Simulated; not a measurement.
Lu33+, 38 electrons, occupied as [Kr] 4d2.

All-electron calculation, scalar-relativistic Kohn-Sham, PBE, spin-polarised, spherical densities, point nucleus; open shells are filled with parallel spins first (spin-orbit coupling, left out, can overturn this in heavy ions). Program: a radial shooting solver on a logarithmic mesh with Libxc functionals.

Energy parts (hartree):
part                       energy
total                 -13967.4444
kinetic                15322.0696
electron-nucleus      -32455.8166
Hartree                 3414.5839
exchange-correlation    -248.2812

Orbitals (lengths in bohr, moments of r in powers of bohr; <r^-3> diverges for s and p1/2):
| orbital | occ. | eigenvalue (hartree) | <1/r> | <r^4> | <r> | <r^-3> |
|---|---|---|---|---|---|---|
| 1s up | 1 | -2372.785 | 82.24 | 7.067e-07 | 0.01932 | - |
| 1s down | 1 | -2372.784 | 82.24 | 7.067e-07 | 0.01932 | - |
| 2s up | 1 | -444.3430 | 19.19 | 0.0001078 | 0.08180 | - |
| 2s down | 1 | -444.2665 | 19.19 | 0.0001078 | 0.08179 | - |
| 2p up | 3 | -396.7398 | 17.56 | 0.00008323 | 0.07289 | 16860 |
| 2p down | 3 | -396.6783 | 17.56 | 0.00008321 | 0.07289 | 16870 |
| 3s up | 1 | -137.0591 | 7.163 | 0.003849 | 0.2108 | - |
| 3s down | 1 | -137.0208 | 7.164 | 0.003842 | 0.2107 | - |
| 3p up | 3 | -122.7566 | 6.662 | 0.004046 | 0.2100 | 3785 |
| 3p down | 3 | -122.7137 | 6.663 | 0.004037 | 0.2099 | 3786 |
| 3d up | 5 | -105.9126 | 6.307 | 0.003066 | 0.1897 | 496.0 |
| 3d down | 5 | -105.8482 | 6.307 | 0.003060 | 0.1897 | 495.9 |
| 4s up | 1 | -60.06688 | 3.363 | 0.06245 | 0.4345 | - |
| 4s down | 1 | -59.85254 | 3.362 | 0.06258 | 0.4346 | - |
| 4p up | 3 | -54.82536 | 3.152 | 0.07223 | 0.4476 | 1144 |
| 4p down | 3 | -54.61389 | 3.150 | 0.07245 | 0.4479 | 1142 |
| 4d up | 2 | -48.32109 | 2.950 | 0.07747 | 0.4490 | 144.1 |
| 4d down | 0 | -48.11160 | 2.948 | 0.07780 | 0.4493 | 144.0 |

The highest occupied level is 4d up at -1314.9 eV. The density falls to 0.001 e/bohr^3 at r = 1.15 bohr. Summed over all electrons, <r^2> = 3.127 bohr^2, which gives a Langevin (diamagnetic) susceptibility term of -2.48 x 10^-6 cm^3/mol.

The calculation behind this took 0.26 s on one thread (processor not recorded).
